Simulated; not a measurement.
A set of 12 reactions (isomerisation), with CCSD(T)/CBS values in kJ/mol:

| reaction | ΔE |
| --- | --- |
| `CC#[N+][BH-](C)C` → `BN(C)CC=C` | -3.8 |
| `O=CCCO` → `CCOC=O` | -59.6 |
| `C[C](=S)[ZnH]` → `[CH3][Zn][CH]=S` | -7.2 |
| `[SiH3]C1C[SiH2]C1` → `[SiH3]CC1C[SiH2]1` | 57.9 |
| `C[SiH2][SiH2]N` → `NC[SiH2][SiH3]` | 132.7 |
| `C[SiH2][SiH2]N` → `[SiH3]CN[SiH3]` | 89.1 |
| `[CH2]1[SiH2][CH2][GaH]1` → `[SiH3][CH]1[CH2][GaH]1` | 118.3 |
| `N=C([SiH3])CN` → `C=N[SiH2]NC` | -115.2 |
| `CB(F)CO` → `BOC(C)F` | 79.7 |
| `[CH3][GeH]([CH3])[SH]` → `[CH3][GeH2][CH2]S` | 110.7 |
| `N[AsH]CO` → `CN[AsH]O` | -57.4 |
| `O=CCCO` → `OCC1CO1` | 86.1 |

Program: an electronic-structure code. Geometries: PBE0-D4/def2-TZVP. ΔE: electronic, gas phase. CCSD(T)/CBS adds triple-zeta CCSD(T) − MP2 to the extrapolated MP2 energy (def2 sets, frozen cores). Functionals use def2-TZVPP. B3LYP here is the variant with VWN-RPA as its local correlation; programs differ in this. For As, Ga, Ge outer-core shells are correlated without core-valence functions, which leaves a few kJ/mol of doubt a bond. Scalar relativity is left out up to krypton. Each species was taken in one conformer, which may not be the lowest.

(1) Give the mean, mean absolute and largest difference (level minus CCSD(T)/CBS, kJ/mol) for: PBE-D4, B3LYP-D4, ωB97X-V, ωB97M-V, r2SCAN, HF/def2-TZVPP, MP2/def2-TZVPP, SCS-MP2/def2-TZVPP, CCSD(T)/def2-TZVPP, HF/def2-QZVPP, MP2/def2-QZVPP, HF/CBS(def2), MP2/CBS(def2), CCSD/CBS(def2). (An estimate is asked.)

The largest T1 diagnostic in the set is 0.019, for `C[C](=S)[ZnH]` (customary mark 0.02).

CCSD(T)/CBS is a level of theory with its own doubt, and the functionals carry their triple-zeta basis error, so these figures describe this set and don't rank the functionals.

Results:

(1) The program gave:
| level | mean | mean absolute | largest |
| --- | --- | --- | --- |
| PBE-D4 | -0.4 | 9.2 | -21.6 |
| B3LYP-D4 | -2.5 | 5.5 | -23.4 |
| ωB97X-V | -0.1 | 5.7 | 21.2 |
| ωB97M-V | -0.3 | 2.1 | 6.1 |
| r2SCAN | 1.0 | 6.0 | 14.5 |
| HF/def2-TZVPP | 0.1 | 10.1 | -19.7 |
| MP2/def2-TZVPP | 2.9 | 6.1 | 24.0 |
| SCS-MP2/def2-TZVPP | 0.8 | 5.4 | 16.8 |
| CCSD(T)/def2-TZVPP | 0.6 | 2.8 | 7.4 |
| HF/def2-QZVPP | -0.4 | 10.3 | -21.6 |
| MP2/def2-QZVPP | 2.4 | 5.9 | 19.8 |
| HF/CBS(def2) | -0.4 | 10.4 | -21.9 |
| MP2/CBS(def2) | 2.3 | 5.6 | 16.6 |
| CCSD/CBS(def2) | 0.8 | 2.0 | 7.5 |

Wall times of runs on species here (8 to 16 atoms): PBE-D4/def2-TZVPP single point (22 runs), 1.3 to 4.9 s each; B3LYP-D4/def2-TZVPP single point (22 runs), 2.1 to 10 s each; wB97X-V/def2-TZVPP single point (22 runs), 3.2 to 15 s each; wB97M-V/def2-TZVPP single point (22 runs), 4.5 to 22 s each; PBE0-D4/def2-TZVP relaxation (22 runs), 14 to 60 s each; PBE0-D4/def2-TZVP vibrational analysis (15 runs), 50 s to 6 min each. They ran on 4 threads of various Arm Neoverse and Intel Xeon processors (where recorded). Some hosts were shared with other jobs. The program was a development build.
